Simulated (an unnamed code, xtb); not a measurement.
Two structures of CH2Ge2O

Structure X: a singlet given by its coordinates. Structure Y: a singlet given by its coordinates. Both are isolated molecules in the gas phase, relaxed with B3LYP-D3(BJ)/def2-SVP.

X (Å):

```yaml
atoms:
  - { symbol: C, position_ang: [0.3387, -2.1657, 0.4204] }
  - { symbol: Ge, position_ang: [-0.7357, -2.0578, 2.1453] }
  - { symbol: Ge, position_ang: [-1.3508, -2.8469, -0.4865] }
  - { symbol: O, position_ang: [-2.1542, -2.0643, 0.9727] }
  - { symbol: H, position_ang: [1.3409, -2.6083, 0.3189] }
  - { symbol: H, position_ang: [0.3730, -1.1062, 0.0947] }
```

Close contacts (Å): C1–Ge2 2.03, C1–Ge3 2.03, Ge2–O4 1.84, Ge3–O4 1.84, C1–H5 1.10, C1–H6 1.11.

Y (Å):

```tsv
atom	x (Å)	y (Å)	z (Å)
C	-2.1232	-2.1688	2.3633
Ge	-1.4413	-0.5244	2.9692
Ge	-0.5667	-3.2238	2.3387
O	0.0747	-1.7458	3.6008
H	-3.0798	-2.3626	1.8663
H	0.9923	-1.4381	3.5563
```

Close contacts (Å): C1–Ge2 1.88, C1–Ge3 1.88, Ge2–O4 2.05, Ge3–O4 2.05, C1–H5 1.10, O4–H6 0.97.

Energies in hartree; the thermal terms are from B3LYP-D3(BJ)/def2-SVP harmonic frequencies (ideal gas, rigid rotor, one conformer each, 298.15 K, 1 atm) and include the zero-point energy:

|  | X | Y |
| --- | --- | --- |
| E, CCSD(T)/def2-SVP | −4264.779874 | −4264.762495 |
| E, MP2/def2-SVP | −4264.746062 | −4264.729094 |
| E, MP2/def2-TZVPP | −4265.542359 | −4265.521332 |
| zero-point energy | 0.028017 | 0.028630 |
| H(298 K) − E | 0.033972 | 0.034877 |
| G(298 K) − E | −0.001932 | −0.001763 |

Correct the CCSD(T) difference for the basis set by the MP2 change, then work out ΔE, ΔE₀, ΔH and ΔG for X → Y in kJ/mol (1 Eh = 2625.50 kJ/mol) and the equilibrium ratio [Y]/[X].

1. Differences Y − X: CCSD(T) +0.017379, MP2 in the small set +0.016968, MP2 in the large set +0.021027 Eh.
2. ΔE = +0.017379 + (+0.021027 − (+0.016968)) = +0.021438 Eh = +56.29 kJ/mol.
3. ΔE₀ = ΔE + ΔZPE = +0.021438 + (+0.000613) Eh = +57.89 kJ/mol.
4. ΔH = ΔE + (+0.000905) Eh = +58.66 kJ/mol.
5. ΔG = ΔE + (+0.000169) Eh = +56.73 kJ/mol, so ΔS = (ΔH − ΔG)/T = +6.5 J/(mol K).
6. kT = 0.9442 mEh, so K = [Y]/[X] = exp(−ΔG/kT) = exp(−22.88) ≈ 1.2 × 10^−10.

Structure X is favoured at this temperature. An error of 4 kJ/mol in ΔG would change K by a factor of 5. Mirror images and further conformers aren't counted.

Other levels gave ΔE = +116.1 (GFN2-xTB); +154.5 (HF/STO-3G, GFN2-xTB geometries); +50.0 (r2SCAN-D4/def2-SVP, GFN2-xTB geometries); +47.0 (B3LYP-D3(BJ)/def2-SVP); +42.6 (HF/def2-SVP); +44.5 (MP2/def2-SVP); +45.6 (CCSD(T)/def2-SVP) kJ/mol. The correlated steps freeze 20 core orbitals; the filled d shell of Ge is correlated, in a basis made for valence electrons. Programs: unnamed code, xtb 6.7.1.

Wall time of the runs with 6 atoms in the input: unnamed code (12 runs), 1.2 s to 4.5 min each. They ran on one thread of AMD EPYC (Zen 3). The times give a sense of scale. The hosts were shared with other jobs. The unnamed code was a development build.
